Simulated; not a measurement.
Results of a calculation; reference values are marked as such.
Spin polarisation of the 7p1 shell in neutral lawrencium. Start: [Rn] 5f14 7s2 7p(up 0.5, down 0.5); electrons of 7p are moved from spin down to spin up, other shells keep equal spins. Code: a radial shooting solver on a logarithmic mesh with Libxc functionals. Model: scalar-relativistic Kohn-Sham, PBE, spin-polarised, spherical densities, point nucleus.

moment (Bohr magnetons)  E - E(0) (eV)  e(7p up) (eV)  e(7p down) (eV)  7s down minus up (eV)  5f down minus up (eV)
0                                0.000         -1.897           -1.897                 0.000                 0.000
0.25                            -0.008         -1.961           -1.826                  0.095                  0.003
0.5                             -0.034         -2.017           -1.748                  0.190                  0.006
0.75                            -0.076         -2.067           -1.660                  0.285                  0.009
1                               -0.136         -2.112           -1.536                  0.382                  0.013

At moment 1 the spin-polarisation energy is -0.136 eV and the 7p exchange splitting 0.575 eV, that is 0.575 eV per Bohr magneton; E = -I m^2/4 would give I = 0.546 eV.

Run times: 5 timed runs behind this took 0.53 to 0.54 s of wall time each (median 0.54 s), on one thread (processor not recorded).
